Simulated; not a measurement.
Values are calculated unless marked as measured or tabulated.
Q: Isoelectronic series with 16 electrons, all held in the configuration [Ne] 3s2 3p4, which need not be the ground one along the series. Code: a radial shooting solver on a logarithmic mesh with Libxc functionals. Model: Dirac Kohn-Sham, PBE, spin-unpolarised, spherical densities, point nucleus; open shells fill j = l - 1/2 first. Total energies (hartree) and mean radii <r> (bohr):

ion     E (hartree)   3p3/2    3p1/2
S        -399.04893   2.076    2.066
Sc5+     -756.30054   1.056    1.050
Fe10+   -1233.65068  0.7302   0.7248
Ga15+   -1832.67198  0.5609   0.5551
Kr20+   -2555.63585  0.4558   0.4496
Nb25+   -3405.41691  0.3840   0.3771
Pd30+   -4385.53330  0.3316   0.3241
Sb35+   -5500.22731  0.2916   0.2835
Ba40+    -6754.5780  0.2600   0.2512
Dy50+    -9707.6936  0.2134   0.2030
Lu55+   -11422.4017  0.1956   0.1844
Os60+   -13309.2710  0.1803   0.1684
Tl65+   -15381.0882  0.1672   0.1543
Rn70+   -17653.6208  0.1557   0.1419
Pa75+   -20146.6176  0.1456   0.1307
Cm80+   -22885.3100  0.1365   0.1206
Md85+   -25902.7602  0.1285   0.1113
Sg90+   -29243.7269  0.1212   0.1027
Rg95+   -32971.4628  0.1146  0.09461
Lv100+  -37180.7427  0.1085  0.08688

Estimate the row of Pm45+.

A: E (hartree) -8154.6506; 3p3/2 0.2345; 3p1/2 0.2250.

Run times: 21 timed runs behind this took 0.05 to 0.06 s of wall time each (median 0.05 s), on one thread (processor not recorded).
